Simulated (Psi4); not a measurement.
Someone meant to run MP2/6-31G (Psi4) on singlet oxygen (O2), singlet, geometry from GFN2-xTB.

Input for Psi4:
```
memory 2 GB

molecule {
0 1
O    -0.00000000   -0.00000000   -1.14319239
O     0.00000000    0.00000000    1.14319239
}

set basis 6-31g

energy('mp2')
print_variables()
```

Output, abridged:

```
    SCF Algorithm Type (re)set to DF.

   => Loading Basis Set <=

    Name: 6-31G
    Role: ORBITAL
    Keyword: BASIS

         ---------------------------------------------------------
                                   SCF
               by Justin Turney, Rob Parrish, Andy Simmonett
                          and Daniel G. A. Smith
                              RHF Reference
         ---------------------------------------------------------

  ==> Geometry <==

    Molecular point group: d2h
    Full point group: D_inf_h

    Geometry (in Angstrom), charge = 0, multiplicity = 1:

       Center              X                  Y                   Z               Mass
    ------------   -----------------  -----------------  -----------------  -----------------
         O            0.000000000000     0.000000000000    -1.143192390000    15.994914619570
         O            0.000000000000     0.000000000000     1.143192390000    15.994914619570

  Running in d2h symmetry.

  Rotational constants: A = ************  B =      0.40322  C =      0.40322 [cm^-1]
  Rotational constants: A = ************  B =  12088.33892  C =  12088.33892 [MHz]
  Nuclear repulsion =   14.812616747247592

  Charge       = 0
  Multiplicity = 1
  Electrons    = 16
  Nalpha       = 8
  Nbeta        = 8

  ==> Algorithm <==

  SCF Algorithm Type is DF.
  DIIS enabled.
  MOM disabled.
  Fractional occupation disabled.
  Guess Type is SAD.
  Energy threshold   = 1.00e-08
  Density threshold  = 1.00e-08
  Integral threshold = 1.00e-12

  ==> Primary Basis <==

  Basis Set: 6-31G
    Blend: 6-31G
    Number of shells: 10
    Number of basis functions: 18
    Number of Cartesian functions: 18
    Spherical Harmonics?: false
    Max angular momentum: 1

   => Loading Basis Set <=

    Name: (6-31G AUX)
    Role: JKFIT
    Keyword: DF_BASIS_SCF

  ==> Integral Setup <==

  SCF_SUBTYPE=INCORE selected. In-core MEM_DF algorithm will be used.
  Using in-core AOs.

  ==> MemDFJK: Density-Fitted J/K Matrices <==

    J tasked:                   Yes
    K tasked:                   Yes
    wK tasked:                   No
    Algorithm:                 Core
    Schwarz Cutoff:           1E-12
    Mask sparsity (%):       0.6173
    Fitting Condition:        1E-10

   => Auxiliary Basis Set <=

  Basis Set: (6-31G AUX)
    Blend: CC-PVDZ-JKFIT
    Number of shells: 48
    Number of basis functions: 162
    Number of Cartesian functions: 162
    Spherical Harmonics?: false
    Max angular momentum: 3
[...]
  @DF-RHF Final Energy:  -149.08515042320798
    Total Energy =                       -149.0851504232079776
[...]

  //>>>>>>>>>>>>>>>>>>>>>>>>>>>>>>>>>>>//
  //               DFMP2               //
  //<<<<<<<<<<<<<<<<<<<<<<<<<<<<<<<<<<<//

   => Loading Basis Set <=

    Name: (6-31G AUX)
    Role: RIFIT
    Keyword: DF_BASIS_MP2

	 --------------------------------------------------------
	                          DF-MP2
	      2nd-Order Density-Fitted Moller-Plesset Theory

	        Rob Parrish, Justin Turney, Andy Simmonett,
	           Ed Hohenstein, and C. David Sherrill
	 --------------------------------------------------------

   => Auxiliary Basis Set <=

  Basis Set: (6-31G AUX)
    Blend: CC-PVDZ-RI
    Number of shells: 36
    Number of basis functions: 112
    Number of Cartesian functions: 132
    Spherical Harmonics?: true
    Max angular momentum: 3

	 --------------------------------------------------------
	                 NBF =    18, NAUX =   112
	 --------------------------------------------------------
	   CLASS    FOCC     OCC    AOCC    AVIR     VIR    FVIR
	   PAIRS       0       8       8      10      10       0
	 --------------------------------------------------------

	-----------------------------------------------------------
	 ==================> DF-MP2 Energies <====================
	-----------------------------------------------------------
	 Reference Energy          =    -149.0851504232079776 [Eh]
	 Singles Energy            =      -0.0000000000000000 [Eh]
	 Same-Spin Energy          =      -0.2132427566089912 [Eh]
	 Opposite-Spin Energy      =      -0.5667502749817404 [Eh]
	 Correlation Energy        =      -0.7799930315907315 [Eh]
	 Total Energy              =    -149.8651434547986980 [Eh]
	-----------------------------------------------------------
	 ================> DF-SCS-MP2 Energies <==================
	-----------------------------------------------------------
	 SCS Same-Spin Scale       =       0.3333333333333333 [-]
	 SCS Opposite-Spin Scale   =       1.2000000000000000 [-]
	 SCS Same-Spin Energy      =      -0.0710809188696637 [Eh]
	 SCS Opposite-Spin Energy  =      -0.6801003299780884 [Eh]
	 SCS Correlation Energy    =      -0.7511812488477522 [Eh]
	 SCS Total Energy          =    -149.8363316720557350 [Eh]
	-----------------------------------------------------------

  Variable Map:
  ----------------------------------------------------------------------------
[...]
  Array Variable Map:
  ----------------------------------------------------------------------------
[...]
[...]
```

Task: What went wrong, and how is it mended?

Result: Coordinates in bohr were typed where the program reads ångström. The run ends without an error, but with the wrong result: -149.86514 Eh against -149.73447 Eh for the correct input (-82.0 kcal/mol). Signs: nuclear repulsion 14.81 Eh in place of 27.99 Eh; MP2 correlation energy -0.7800 Eh in place of -0.2733 Eh. Mend: convert the coordinates to ångström or declare the unit.
```diff
 0 1
-O    -0.00000000   -0.00000000   -1.14319239
-O     0.00000000    0.00000000    1.14319239
+  O    -0.00000000   -0.00000000   -0.60495136
+  O     0.00000000    0.00000000    0.60495136
 }
```
